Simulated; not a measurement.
Problem. Isoelectronic series with 35 electrons, each ion in its NIST ground configuration. Method: Dirac Kohn-Sham, PBE, spin-unpolarised, spherical densities, point nucleus; open shells fill j = l - 1/2 first; computed with a radial shooting solver on a logarithmic mesh with Libxc functionals. Total energies (hartree) and orbital eigenvalues (eV):

ion,configuration,E (hartree),4p3/2,4p1/2,4s1/2
Br,[Ar] 3d10 4s2 4p5,-2606.59714,-7.6751,-8.1701,-20.0972
Sr3+,[Ar] 3d10 4s2 4p5,-3177.60223,-49.7098,-50.9972,-68.9679
Nb6+,[Ar] 3d10 4s2 4p5,-3811.49007,-110.8801,-113.4014,-137.4189
Ru9+,[Ar] 3d10 4s2 4p5,-4508.82521,-189.2040,-193.5186,-223.6061
Ag12+,[Ar] 3d10 4s2 4p5,-5270.41848,-284.0033,-290.8092,-327.0254
Sn15+,[Ar] 3d10 4s2 4p5,-6097.24805,-394.9771,-405.1314,-447.5605
I18+,[Ar] 3d10 4s2 4p5,-6990.44080,-521.9848,-536.5262,-585.2725
Ba21+,[Ar] 3d10 4s2 4p5,-7951.2718,-664.9690,-685.1420,-740.3274
Pr24+,[Ar] 3d10 4s2 4p5,-8981.1722,-823.9218,-851.2038,-912.9670
Sm27+,[Ar] 3d10 4s2 4p5,-10081.7422,-998.8674,-1034.999,-1103.496
Tb30+,[Ar] 3d10 4s2 4p5,-11254.7688,-1189.853,-1236.874,-1312.278
Er33+,[Ar] 3d10 4s2 4p5,-12502.2476,-1396.945,-1457.229,-1539.733
Lu36+,[Ar] 3d10 4s2 4p5,-13826.4108,-1620.223,-1696.527,-1786.346
W39+,[Ar] 3d10 4s2 4p5,-15229.7597,-1859.780,-1955.292,-2052.663
Ir42+,[Ar] 3d10 4s2 4p5,-16715.1059,-2115.718,-2234.121,-2339.307
Hg45+,[Ar] 3d10 4s2 4p5,-18285.6214,-2388.152,-2533.688,-2646.982
Bi48+,[Ar] 3d10 4s2 4p5,-19944.9010,-2677.203,-2854.759,-2976.488

Estimate the row of Rn51+ ([Ar] 3d10 4s2 4p5).

Solution. E (hartree) -21697.0401; 4p3/2 -2983.004; 4p1/2 -3198.206; 4s1/2 -3328.734.

Time and hardware: 18 timed runs behind this needed 0.14 to 0.17 s of wall time each (median 0.14 s), on one thread (processor not recorded).
